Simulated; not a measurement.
The numbers below are computed, except where a source is named.
Rg I, 111 electrons, occupied as [Rn] 5f14 6d8 7s1 7d2 (a chosen configuration; the ground configuration is not known). Level of theory: scalar-relativistic Kohn-Sham, B86b exchange with PBE correlation, spin-polarised, spherical densities, point nucleus; open shells are filled with parallel spins first (spin-orbit coupling, left out, can overturn this in heavy ions) (a radial shooting solver on a logarithmic mesh with Libxc functionals).

X-ray form factor f0, the Fourier transform of the density (f0(0) = 111):

| sin(theta)/lambda (1/angstrom) | f0 (electrons) |
|---|---|
| 0.05 | 108.580 |
| 0.1 | 104.700 |
| 0.15 | 100.322 |
| 0.2 | 95.269 |
| 0.25 | 90.041 |
| 0.3 | 84.997 |
| 0.4 | 75.940 |
| 0.5 | 68.291 |
| 0.6 | 61.826 |
| 0.8 | 51.617 |
| 1 | 44.104 |
| 1.25 | 37.309 |
| 1.5 | 32.257 |
| 2 | 24.470 |

Timing: the run behind this took 0.4 s of wall time on one thread (processor not recorded).
